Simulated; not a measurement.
No II, 101 electrons, occupied as [Rn] 5f14 7p1 (not the ground configuration).

Method: scalar-relativistic Kohn-Sham, SCAN, spin-polarised, spherical densities, finite nucleus; open shells are filled with parallel spins first (spin-orbit coupling, left out, can overturn this in heavy ions); meta-GGA in the generalised Kohn-Sham scheme; Fermi nuclear charge, rms radius 5.9 fm (estimated from 0.836 A^(1/3) + 0.57 fm); computed with a radial shooting solver on a logarithmic mesh with Libxc functionals.

Energy parts (eV):
part                       energy
total                  -994484.33
kinetic                1229057.61
electron-nucleus      -2571977.38
Hartree                 364020.28
exchange-correlation    -15584.84

Orbitals (lengths in bohr, moments of r in powers of bohr; r(90%) holds 90 % of the orbital's charge):
orbital	occ.	eigenvalue (eV)	<r>	r(90%)
1s up	1	-150098.2	0.01161	0.0218
1s down	1	-150098.2	0.01161	0.0218
2s up	1	-29291.64	0.04867	0.0765
2s down	1	-29291.63	0.04867	0.0765
2p up	3	-23313.62	0.04691	0.0770
2p down	3	-23313.62	0.04691	0.0770
3s up	1	-7652.097	0.1260	0.186
3s down	1	-7652.095	0.1260	0.186
3p up	3	-6025.831	0.1328	0.199
3p down	3	-6025.830	0.1328	0.199
3d up	5	-4832.072	0.1217	0.188
3d down	5	-4832.070	0.1217	0.188
4s up	1	-2074.334	0.2701	0.386
4s down	1	-2074.331	0.2701	0.386
4p up	3	-1544.343	0.2956	0.426
4p down	3	-1544.341	0.2956	0.426
4d up	5	-1087.176	0.3055	0.450
4d down	5	-1087.173	0.3055	0.450
4f up	7	-632.1809	0.2946	0.451
4f down	7	-632.1777	0.2946	0.451
5s up	1	-486.2784	0.5465	0.769
5s down	1	-486.2861	0.5465	0.769
5p up	3	-316.0622	0.6206	0.879
5p down	3	-316.0805	0.6206	0.879
5d up	5	-157.7257	0.7143	1.04
5d down	5	-157.7418	0.7143	1.04
5f up	7	-14.9271	1.050	1.69
5f down	7	-14.9111	1.047	1.69
6s up	1	-72.2797	1.215	1.73
6s down	1	-72.2460	1.215	1.73
6p up	3	-34.9241	1.563	2.27
6p down	3	-34.8712	1.562	2.27
7p up	1	-6.3736	4.781	6.86

The highest occupied level is 7p up at -6.374 eV. The electron density at the nucleus is 1.636e+07 e/bohr^3 (large components only). The spin density at the nucleus is -0.844 e/bohr^3 (1s -0.144, 2s 0.088, 3s 0.325, 4s 0.265, 5s 1.944, 6s -3.323). Summed over all electrons, <r^2> = 77.03 bohr^2, which gives a Langevin (diamagnetic) susceptibility term of -61 x 10^-6 cm^3/mol. Spin moment in Bohr magnetons: 1.

Time and hardware: the calculation behind this took 0.25 s (wall time) on one thread (processor not recorded).
